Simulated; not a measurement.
A set of 12 reactions (ligand exchange), with CCSD(T)/CBS values in kJ/mol:

| reaction | ΔE |
| --- | --- |
| `C[BH][GeH2][SiH3]` + `O[SiH](Cl)Cl` → `[SiH3]O[SiH](Cl)Cl` + `C[BH][GeH3]` | -78.2 |
| `C[NH][Al]([CH3])[F]` + HBr → `C[NH][Al]([F])[Br]` + CH₄ | -163.8 |
| `BCB(C)F` + `NCS` → `BNCS` + `CB(C)F` | -142.6 |
| `F[SiH]([SiH3])Cl` + `CNC` → `CN(C)[SiH]([SiH3])Cl` + H–F | 64.2 |
| `C=C[N]([GeH3])[SiH2]Cl` + `CBS` → `CB[S][GeH3]` + `C=CN[SiH2]Cl` | -28.4 |
| `[SiH3][O][Cd][Cl]` + NH₃ → `[NH2][Cd][O][SiH3]` + HCl | 126.7 |
| `[SiH3]C1=NC1` + `N=CF` → `F/C=N/[SiH3]` + `C1=NC1` | -29.5 |
| `O=C[Te][SiH3]` + `C[Si](O)(O)Br` → `C[Si](O)(Br)O[SiH3]` + `O=C[TeH]` | -44.4 |
| `BCOCO` + `O[SiH2]F` → `BO[SiH2]F` + `COCO` | -131.0 |
| `SC[CH2][SnH3]` + `CC(=O)O` → `CC(=O)[O][SnH3]` + `CCS` | -72.0 |
| `C[O][Ga]([CH3])[F]` + H–F → `[CH3][Ga]([F])[F]` + CH₃OH | -31.0 |
| `BCC(O)[SiH3]` + `[AlH2][O]CS` → `[AlH2][O]CS[SiH3]` + `BCCO` | -77.9 |

Isolated molecules relaxed with PBE0-D4/def2-TZVP; ΔE leaves out vibrations. CBS: MP2 limit from def2 TZ/QZ plus the TZ coupled-cluster correction, frozen cores. This one scheme is used for every species. Functionals use def2-TZVPP. B3LYP here is the variant with VWN-RPA as its local correlation; programs differ in this. Elements past krypton have def2 core potentials. For Br, Cd, Ga, Ge, Sn, Te outer-core shells are correlated without core-valence functions, which leaves a few kJ/mol of doubt a bond. Scalar relativity is left out up to krypton. One conformer a species, not always the lowest. Close contacts that the SMILES don't draw, and that count in the energies: Sn···O 2.65 Å in `CC(=O)[O][SnH3]`; S···Al 2.54 Å in `[AlH2][O]CS`; S···Al 2.50 Å in `[AlH2][O]CS[SiH3]`.

Give the mean, mean absolute and largest difference (level minus CCSD(T)/CBS, kJ/mol) for: PBE-D4, r2SCAN-D4, PBE0-D4, B3LYP-D4, ωB97X-V, ωB97M-V, r2SCAN, PBE0, B3LYP, MP2/def2-TZVPP, CCSD/def2-TZVPP, CCSD(T)/def2-TZVPP, MP2/CBS(def2), CCSD/CBS(def2). (Estimate.)

The calculation gave: 
```
             level  mean  mean absolute  largest
            PBE-D4   3.1            8.4     23.6
         r2SCAN-D4  -0.6            4.4     -9.7
           PBE0-D4   1.9            5.5     15.1
          B3LYP-D4  -2.1            3.6     -7.5
           ωB97X-V  -0.6            3.6    -10.8
           ωB97M-V  -0.4            3.3     -9.7
            r2SCAN  -0.4            5.1     13.0
              PBE0   2.3            7.1     16.1
             B3LYP  -1.4            6.8     24.1
    MP2/def2-TZVPP  -2.0            3.5    -11.8
   CCSD/def2-TZVPP  -0.9            3.5     -9.9
CCSD(T)/def2-TZVPP  -0.7            2.7     -8.6
     MP2/CBS(def2)  -1.3            3.1     -6.0
    CCSD/CBS(def2)  -0.3            2.4      5.3
```

The largest T1 diagnostic in the set is 0.016, for `O=C[TeH]` (customary mark 0.02).

CCSD(T)/CBS is a level of theory with its own doubt, and the functionals carry their triple-zeta basis error, so these figures describe this set and don't rank the functionals.

Wall times of runs on species here (2 to 16 atoms): PBE-D4/def2-TZVPP single point (47 runs), 0.2 to 17 s each on 2 to 8 threads, plus one NVIDIA H100 GPU for 2 of the runs; B3LYP-D4/def2-TZVPP single point (47 runs), 0.25 to 23 s each on 2 to 8 threads, plus one NVIDIA H100 GPU for 2 of the runs; B97M-V/def2-TZVPP single point (37 runs), 0.45 to 20 s each on 2 to 8 threads, plus one NVIDIA H100 GPU for one of the runs; wB97X-V/def2-TZVPP single point (47 runs), 0.4 to 19 s each on 2 to 8 threads, plus one NVIDIA H100 GPU for 2 of the runs; PBE0-D4/def2-TZVP relaxation (47 runs), 0.65 s to 1.7 min each on 2 to 8 threads, plus one NVIDIA H100 GPU for 4 of the runs; PBE0-D4/def2-TZVP vibrational analysis (35 runs), 1.2 s to 9.1 min each on 2 to 8 threads, plus one NVIDIA H100 GPU for 2 of the runs. They ran on various AMD EPYC, Arm Neoverse and Intel Xeon processors (where recorded). Some hosts and some GPUs were shared, so the times are rough. The program was a development build.
